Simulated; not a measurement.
All-electron atom: Md21+ in [Hg] (the NIST ground configuration).

Method: scalar-relativistic Kohn-Sham, PBE, spin-polarised, spherical densities, finite nucleus; Fermi nuclear charge, rms radius 5.89 fm (estimated from 0.836 A^(1/3) + 0.57 fm); computed with a radial shooting solver on a logarithmic mesh with Libxc functionals.

Energy parts (eV):
| part | energy |
|---|---|
| total | -964992.82 |
| kinetic | 1186665.69 |
| electron-nucleus | -2450241.78 |
| Hartree | 313284.91 |
| exchange-correlation | -14701.64 |

Orbitals (lengths in bohr, moments of r in powers of bohr; r(max) is where P^2 peaks; r(90%) holds 90 % of the orbital's charge):
| orbital | occ. | eigenvalue (eV) | r(90%) | r(max) | <r> | <r^2> |
|---|---|---|---|---|---|---|
| 1s | 2 | -146706.3 | 0.0221 | 0.006776 | 0.01181 | 0.0001988 |
| 2s | 2 | -28868.40 | 0.0777 | 0.04154 | 0.04951 | 0.002931 |
| 2p | 6 | -23195.88 | 0.0779 | 0.03660 | 0.04751 | 0.002775 |
| 3s | 2 | -7870.133 | 0.188 | 0.1184 | 0.1281 | 0.01882 |
| 3p | 6 | -6327.822 | 0.201 | 0.1237 | 0.1346 | 0.02104 |
| 3d | 10 | -5178.141 | 0.190 | 0.1016 | 0.1231 | 0.01769 |
| 4s | 2 | -2466.051 | 0.392 | 0.2624 | 0.2743 | 0.08487 |
| 4p | 6 | -1962.703 | 0.431 | 0.2850 | 0.2995 | 0.1017 |
| 4d | 10 | -1523.856 | 0.455 | 0.2872 | 0.3089 | 0.1096 |
| 4f | 14 | -1084.882 | 0.454 | 0.2446 | 0.2970 | 0.1021 |
| 5s | 2 | -927.5227 | 0.764 | 0.5285 | 0.5452 | 0.3316 |
| 5p | 6 | -758.6281 | 0.857 | 0.5885 | 0.6091 | 0.4148 |
| 5d | 10 | -597.7413 | 0.959 | 0.6433 | 0.6737 | 0.5105 |
| 6s | 2 | -458.0327 | 1.37 | 0.9888 | 0.9924 | 1.091 |

The highest occupied level is 6s at -458.03 eV. The density falls to 0.001 e/bohr^3 at r = 1.90 bohr. The electron density at the nucleus is 1.497e+07 e/bohr^3 (large components only). For comparison, the ionisation energy in NIST's Atomic Spectra Database is 462 eV (theoretical). In exact Kohn-Sham theory the highest level is minus the ionisation energy, but local and semilocal functionals leave it too shallow, through self-interaction and a potential that decays too fast; potentials with the right tail come closer.

Beside tabulated values, note that scalar-relativistic runs lack spin-orbit coupling.

Run time: the run behind this took 0.28 s of wall time on one thread (processor not recorded).
